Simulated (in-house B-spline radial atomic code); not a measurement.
# Ionising Lr VI (Lr5+) with different functionals

Computed with a B-spline radial code for spherical atoms: four-component Dirac-Coulomb Hamiltonian, Fermi nucleus of rms radius 5.94651 fm, spin-restricted, spherical fractional occupations for the functionals, and exact exchange of hybrids averaged over the configuration. The ionisation energy is the difference of two self-consistent energies, [Rn] 5f12 → [Rn] 5f11, without Breit or QED terms; ε is the level of the shell that loses the electron (mean over j). The electron is taken from both j subshells in proportion to 2j + 1, so the result is a j average, not the step between ground levels.

```csv
method,rung,ΔSCF (eV),-ε(5f) (eV)
BHandHLYP,global hybrid,82.41,79.02
B3LYP,global hybrid,?,?
CAM-B3LYP,range-separated hybrid,?,?
HSE06,range-separated hybrid,82.95,75.89
```

**Question.** What does CAM-B3LYP give?

**Answer.** ΔSCF 82.86 eV, and -ε(5f) = 77.62 eV.

**Question.** What does B3LYP give?

**Answer.** ΔSCF 82.97 eV, and -ε(5f) = 75.69 eV.

**Question.** Among the functionals, which spreads more, the ΔSCF values or the orbital energies?

**Answer.** The orbital energies: ΔSCF values span about 0.55 eV and the orbital energies 3.33 eV; here energy differences depend much less on the functional than eigenvalues do.

**Question.** How do they compare with the NIST value?

**Answer.** NIST lists 80 eV ± 2 (tabulated theory, ground level to ground level). Errors run from +2.41 to +2.97 eV; all lie within about twice that uncertainty, so the table can't rank the methods.

Run times: 4 timed runs behind this took 5 to 22 s of wall time each, on one thread (processor not recorded).
